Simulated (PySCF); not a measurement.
Predicted microwave data (PySCF 2.14.0, PBE0-D3(BJ)/def2-SVP geometry optimisation, gas phase) for one isomer of C3H9NOSi:

* Rotational constants: A = 5864, B = 1402, C = 1248 MHz
* Dipole components: |μa| = 1.56 D, |μb| = 0.60 D, |μc| = 1.40 D
* Inertial defect: -41.58 u·Å²
* κ: -0.93

Question: Which candidate fits, each taken in the one conformer that was computed?
A. `[OH:1][Si@H:2]1[CH2:3][CH2:4][CH2:5][NH:6]1` with H–O1–Si2–C3 -63°, O1–Si2–C3–C4 99°, Si2–C3–C4–C5 37°, C3–C4–C5–N6 -41°, C4–C5–N6–Si2 25°
B. `[CH2:1]=[CH:2][O:3][SiH2:4][NH:5][CH3:6]` with C1–C2–O3–Si4 -168°, C2–O3–Si4–N5 79°, O3–Si4–N5–C6 71°
C. `[CH3:1][SiH2:2][NH:3][C:4]([CH3:5])=[O:6]` with C1–Si2–N3–C4 -63°, Si2–N3–C4–C5 -179°
D. `[CH2:1]=[N:2][SiH2:3][CH2:4][O:5][CH3:6]` with C1–N2–Si3–C4 121°, N2–Si3–C4–O5 -170°, Si3–C4–O5–C6 -73°

Answer: B. It is C=CO[SiH2]NC, a near-prolate asymmetric top, point group C1. The candidates at the same level (rigid rotor, commonest isotopes):

```
        SMILES  A (MHz)  B (MHz)  C (MHz)  μa (D)  μb (D)  μc (D)  Δ (u·Å²)  point group                        rotor
C[SiH2]NC(C)=O     5808     1681     1477    0.61    2.50    1.75    -45.62           C1  near-prolate asymmetric top
  C=N[SiH2]COC     9798     1208     1153    0.63    0.36    0.14    -31.61           C1  near-prolate asymmetric top
  C=CO[SiH2]NC     5864     1402     1248    1.56    0.60    1.40    -41.58           C1  near-prolate asymmetric top
 O[Si@H]1CCCN1     4940     2392     1957    1.77    0.57    0.90    -55.36           C1               asymmetric top
```

`O[Si@H]1CCCN1` has B 71 % too high; `C[SiH2]NC(C)=O` has B 20 % too high; `C=N[SiH2]COC` has A 67 % too high. No structure here is proved a minimum.

Cost: 4 timed runs behind this (PBE0-D3(BJ)/def2-SVP geometry optimisation; inputs of 15 atoms) needed 55 s to 2.6 min of wall time each, on one thread of various Arm Neoverse processors. The hosts were shared with other jobs.
